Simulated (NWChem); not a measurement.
System: C2H6O2Si; SMILES [SiH3]C1OCO1

Input file for NWChem:

```
start job
memory heap 200 mb stack 900 mb global 1100 mb
geometry units angstroms noautosym nocenter noautoz
  Si     0.133395    -1.676301     0.000000
  C     -0.616146     0.093238     0.000000
  O     -0.088543     0.925525    -1.027765
  C      0.435676     1.735640     0.000000
  O     -0.088543     0.925525     1.027765
  H     -0.324369    -2.406117     1.219634
  H      1.619464    -1.554233     0.000000
  H     -0.324369    -2.406117    -1.219634
  H     -1.727603     0.093037     0.000000
  H      0.020742     2.764588     0.000000
  H      1.543594     1.779739     0.000000
end
basis spherical
  Si library 6-31g*
  C library 6-31g*
  O library 6-31g*
  H library 6-31g*
end
dft
  xc hfexch
  iterations 150
  mulliken
end
task dft energy
esp
  recalculate
  probe 0.07
  range 0.3
  factor 1.0
  spacing 0.02
end
task esp
```

NWChem printed, in part:

```
             Northwest Computational Chemistry Package (NWChem) 7.3.0
             --------------------------------------------------------

                             Geometry "geometry" -> ""
                             -------------------------

 Output coordinates in angstroms (scale by  1.889725989 to convert to a.u.)

  No.       Tag          Charge          X              Y              Z
 ---- ---------------- ---------- -------------- -------------- --------------
    1 Si                  14.0000     0.13339500    -1.67630100     0.00000000
    2 C                    6.0000    -0.61614600     0.09323800     0.00000000
    3 O                    8.0000    -0.08854300     0.92552500    -1.02776500
    4 C                    6.0000     0.43567600     1.73564000     0.00000000
    5 O                    8.0000    -0.08854300     0.92552500     1.02776500
    6 H                    1.0000    -0.32436900    -2.40611700     1.21963400
    7 H                    1.0000     1.61946400    -1.55423300     0.00000000
    8 H                    1.0000    -0.32436900    -2.40611700    -1.21963400
    9 H                    1.0000    -1.72760300     0.09303700     0.00000000
   10 H                    1.0000     0.02074200     2.76458800     0.00000000
   11 H                    1.0000     1.54359400     1.77973900     0.00000000

 Effective nuclear repulsion energy (a.u.)     237.3412897639

  xc_inp: hfexch multiplicative factor not found.

                                 NWChem DFT Module
                                 -----------------

 Summary of "ao basis" -> "ao basis" (spherical)
 ------------------------------------------------------------------------------
       Tag                 Description            Shells   Functions and Types
 ---------------- ------------------------------  ------  ---------------------
 Si                          6-31g*                  8       18   4s3p1d
 C                           6-31g*                  6       14   3s2p1d
 O                           6-31g*                  6       14   3s2p1d
 H                           6-31g*                  2        2   2s

            General Information
            -------------------
          SCF calculation type: DFT
          Wavefunction type:  closed shell.
          No. of atoms     :    11
          No. of electrons :    48
           Alpha electrons :    24
            Beta electrons :    24
          Charge           :     0
          Spin multiplicity:     1
          Use of symmetry is: off; symmetry adaption is: off
          Maximum number of iterations: 150
          AO basis - number of functions:    86
                     number of shells:    44
          Convergence on energy requested:  1.00D-06
          Convergence on density requested:  1.00D-05
          Convergence on gradient requested:  5.00D-04

              XC Information
              --------------
                     Hartree-Fock (Exact) Exchange  1.000

      Superposition of Atomic Density Guess
      -------------------------------------

 Sum of atomic energies:        -516.63591552

      Non-variational initial energy
      ------------------------------

 Total energy =    -519.020574
 1-e energy   =   -1183.251918
 2-e energy   =     426.890054
 HOMO         =      -0.244189
 LUMO         =       0.072275

     ---------------------------------------------
      Total Density - Mulliken Population Analysis
     ---------------------------------------------

    Atom       Charge   Shell Charges
 -----------   ------   -------------------------------------------------------
    1 Si  14    13.67   2.00  2.00  5.97  1.01  1.74  0.31  0.53  0.11
    2 C    6     5.57   2.00  0.68  1.56  0.55  0.71  0.08
    3 O    8     8.75   2.00  0.93  3.03  0.94  1.82  0.02
    4 C    6     5.56   2.00  0.68  1.59  0.54  0.68  0.09
    5 O    8     8.75   2.00  0.93  3.03  0.94  1.82  0.02
    6 H    1     1.05   0.47  0.59
    7 H    1     1.06   0.47  0.59
    8 H    1     1.05   0.47  0.59
    9 H    1     0.84   0.49  0.35
   10 H    1     0.85   0.49  0.36
   11 H    1     0.85   0.49  0.36

   convergence    iter        energy       DeltaE   RMS-Dens  Diis-err
 ---------------- ----- ----------------- --------- --------- ---------
 d= 0,ls=0.0,diis     1   -517.6862242631 -7.55D+02  7.48D-03  8.26D-01
 d= 0,ls=0.0,diis     2   -517.7711208205 -8.49D-02  2.72D-03  2.36D-01
 d= 0,ls=0.0,diis     3   -517.7941133399 -2.30D-02  1.03D-03  6.71D-03
 d= 0,ls=0.0,diis     4   -517.7954078270 -1.29D-03  2.67D-04  4.29D-04
 d= 0,ls=0.0,diis     5   -517.7954840819 -7.63D-05  1.08D-04  2.69D-05
  Resetting Diis
 d= 0,ls=0.0,diis     6   -517.7954917547 -7.67D-06  2.60D-05  1.30D-06
 d= 0,ls=0.0,diis     7   -517.7954921765 -4.22D-07  3.55D-06  6.39D-08

         Total DFT energy =     -517.795492176470
      One electron energy =    -1185.640965254612
           Coulomb energy =      479.907485369632
    Exchange-Corr. energy =      -49.403302055394
 Nuclear repulsion energy =      237.341289763905

 Numeric. integr. density =        0.000000000000

                       DFT Final Molecular Orbital Analysis
                       ------------------------------------

 Vector   22  Occ=2.000000D+00  E=-4.859935D-01
              MO Center=  6.6D-01, -1.7D+00,  1.9D-13, r^2= 2.5D+00
   Bfn.  Coefficient  Atom+Function         Bfn.  Coefficient  Atom+Function
  ----- ------------  ---------------      ----- ------------  ---------------
     7      0.351351   1 Si px               78      0.334163   7 H  s
    77      0.263174   7 H  s                76     -0.171195   6 H  s
    80     -0.171195   8 H  s                 8      0.169595   1 Si py
     3     -0.143979   1 Si px               75     -0.135782   6 H  s
    79     -0.135782   8 H  s                16     -0.069655   1 Si d  0

 Vector   23  Occ=2.000000D+00  E=-4.857799D-01
              MO Center= -1.9D-01, -1.9D+00, -2.4D-13, r^2= 2.9D+00
   Bfn.  Coefficient  Atom+Function         Bfn.  Coefficient  Atom+Function
  ----- ------------  ---------------      ----- ------------  ---------------
     9      0.374227   1 Si pz               76      0.293706   6 H  s
    80     -0.293706   8 H  s                75      0.224993   6 H  s
    79     -0.224993   8 H  s                 5     -0.154748   1 Si pz
    36     -0.099955   3 O  py               64      0.099955   5 O  py
    35      0.089106   3 O  px               63     -0.089106   5 O  px

 Vector   24  Occ=2.000000D+00  E=-3.816842D-01
              MO Center= -1.7D-01,  4.7D-01,  7.8D-15, r^2= 3.1D+00
   Bfn.  Coefficient  Atom+Function         Bfn.  Coefficient  Atom+Function
  ----- ------------  ---------------      ----- ------------  ---------------
    35     -0.257340   3 O  px               63     -0.257340   5 O  px
     8      0.255548   1 Si py               39     -0.222733   3 O  px
    67     -0.222733   5 O  px               22     -0.208931   2 C  py
    36      0.209661   3 O  py               64      0.209661   5 O  py
    82     -0.195918   9 H  s                21      0.187463   2 C  px

 Vector   25  Occ=0.000000D+00  E= 1.466798D-01
              MO Center=  2.0D-01, -2.1D+00, -2.5D-14, r^2= 4.8D+00
   Bfn.  Coefficient  Atom+Function         Bfn.  Coefficient  Atom+Function
  ----- ------------  ---------------      ----- ------------  ---------------
    12      1.215930   1 Si py               24     -1.043094   2 C  s
    11     -0.757247   1 Si px               78      0.430563   7 H  s
    26      0.387958   2 C  py               52     -0.256145   4 C  s
    76      0.227258   6 H  s                80      0.227258   8 H  s
    82      0.134556   9 H  s                 8      0.133773   1 Si py

[...]

                     NWChem Electrostatic Potential Fit Module
                     -----------------------------------------

 Atom parameters

 Number of atoms is                                   11
 Number of basis functions is                         86

 Grid parameters

 Maximum number of grid points is                  44441
 Number of grid points is                          44440
 Grid range                                     0.300000 nm
 Grid spacing                                   0.020000 nm
 Probe radius                                   0.070000 nm
 Atom radius factor                             1.000000

 Atomic radii

    1    0.100000
    6    0.147000
    8    0.136000
   14    0.187000
 FASTESP  F
  using M.O. file = ./job.movecs

    Atom              Coordinates                           Charge

                                                  ESP

    1 Si    0.013340   -0.167630    0.000000    0.365729
    2 C    -0.061615    0.009324    0.000000    0.682581
    3 O    -0.008854    0.092553   -0.102777   -0.664674
    4 C     0.043568    0.173564    0.000000    0.782509
    5 O    -0.008854    0.092553    0.102777   -0.663721
    6 H    -0.032437   -0.240612    0.121963   -0.116468
    7 H     0.161946   -0.155423    0.000000   -0.094014
    8 H    -0.032437   -0.240612   -0.121963   -0.115040
    9 H    -0.172760    0.009304    0.000000   -0.054999
   10 H     0.002074    0.276459    0.000000   -0.054789
   11 H     0.154359    0.177974    0.000000   -0.067114
                                            ------------
                                                0.000000

 Dipole moment                                  0.012158

 Quadrupole moment Qxx                          4.702617
                   Qyy                          7.267660
                   Qzz                        -11.970277

 RMS deviation kJ/mol                           0.054667

 RRMS %                                        31.694367
```

Level: Hartree-Fock/6-31G* (spherical d). Coordinates come from a PBE0/def2-SVP optimisation.
